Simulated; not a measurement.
Results at the PBE0-D4/def2-TZVP geometry: LUMO energy (B3LYP/def2-TZVPP) -1.13 eV; HOMO energy (PBE/def2-TZVPP) -5.61 eV; LUMO energy (PBE/def2-TZVPP) -1.89 eV.

Each molecule was computed in one conformer, which needn't be the lowest.

Question: Which molecule gave them?
A. `B1PP1`
B. `O[B]([AlH2])CCl`
C. `C[SiH](C)OP`
D. `[OH][Al]([F])[TeH]`

Answer: B. The others give `B1PP1`: -2.43, -6.20, -3.22; `C[SiH](C)OP`: -0.28, -5.77, -1.01; `[OH][Al]([F])[TeH]`: -1.28, -6.00, -1.82.

B3LYP here is the variant with VWN-RPA as its local correlation; programs differ in this.

Wall times of runs on species here: PBE0-D4/def2-TZVP vibrational analysis (2 runs), 45 to 97 s each. They ran on 2 threads of Arm Neoverse V1. Shared hosts; development build.
